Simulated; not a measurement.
The numbers below are computed, except where a source is named.
Th3+, 87 electrons, occupied as [Rn] 5f1. Code: a radial shooting solver on a logarithmic mesh with Libxc functionals. Model: Dirac Kohn-Sham, PBE, spin-unpolarised, spherical densities, finite nucleus; open shells fill j = l - 1/2 first; Fermi nuclear charge, rms radius 5.7848 fm.

Normalised radial functions P(r) = r R(r) (large component), r in bohr:

r            6s1/2
0.0008626   0.0549
0.00116     0.0664
0.001559    0.0794
0.002096    0.0933
0.002819    0.1069
0.00379     0.1183
0.005095    0.1241
0.00685     0.1197
0.00921     0.0992
0.01238     0.0567
0.01665    -0.0097
0.02238    -0.0921
0.02985    -0.1636
0.04014    -0.1850
0.05396    -0.1082
0.07255     0.0665
0.09754     0.2375
0.1311      0.2232
0.1763     -0.0526
0.237      -0.3448
0.3187     -0.2427
0.4285      0.2544
0.5761      0.5407
0.7745      0.1336
1.033      -0.5982
1.389      -0.9736
1.867      -0.7636
2.511      -0.3467
3.375      -0.0887
4.538      -0.0114
6.101      -0.0006

6s1/2: eigenvalue -64.718 eV, 5 radial nodes at r = 0.0160, 0.0656, 0.169, 0.373, 0.817 bohr, <r> = 1.55 bohr, 90 % of the charge inside 2.19 bohr.

Run time: the run behind this took 0.18 s on one thread (processor not recorded).
